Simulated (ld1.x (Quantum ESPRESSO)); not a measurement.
Pseudopotential generation for Mn: TM, PBE, fully relativistic.

| Property | Result |
| --- | --- |
| Element | manganese (Mn) |
| Generator | ld1.x (Quantum ESPRESSO) 7.5 |
| Type | norm-conserving Troullier–Martins (Kleinman–Bylander form) |
| Functional | PBE |
| Relativity | fully relativistic |
| Frozen core | [Ne] 3s2 |
| Valence charge | 13 |
| Reference configuration | 3p6 3d6 4s1 4p0 |
| Partial waves | 4s (bound): rc 2.70 bohr; 3p (bound): rc 1.05 bohr; 3d (bound): rc 0.95 bohr |
| Local potential | all-electron potential smoothed inside 1.50 bohr (lloc = -2) |
| Core correction | none |

Open shells are filled in proportion to 2j + 1 (rel_dist='average').

Task: Does the generator finish with these settings?

Result: Yes, a potential is produced.

Task: Estimate the cutoffs (Ry, on a coarse ladder) from which the occupation-weighted sum of valence levels, in a spherical-Bessel basis at the reference potential, stays within 10 and 1 mRy of its value at 400 Ry.

Result: 200 Ry and 230 Ry.

Task: Does the potential have ghost states?

Result: No extra level below or beside the all-electron valence levels (s, p1/2, p3/2, d3/2, d5/2, f tested). The logarithmic derivative shows an extra or strongly shifted pseudo pole above the reference energy (s near 0.58 Ry).

Task: Which valence shell sets the plane-wave cutoff?

Result: 3d: its level needs 200 Ry to come within 1 mRy, against 100 Ry for 3p.

Task: Tests: 3p6 3d5 4s2 4p0; 3p6 3d5 4s1 4p0; 3p6 3d5 4s0 4p0; 3p6 3d4 4s0 4p0; 3p6 3d5.5 4s1.5 4p0; 3p6 3d5 4s1.5 4p0; 3p6 3d6 4s0 4p0. Which has the largest error in its energy relative to the reference configuration, and how large is it?

Result: 3p6 3d5 4s1 4p0, with +38 meV (all-electron minus pseudo) on +8.77 eV.

Time and hardware: the run behind this took 6.3 s on one thread (processor not recorded).
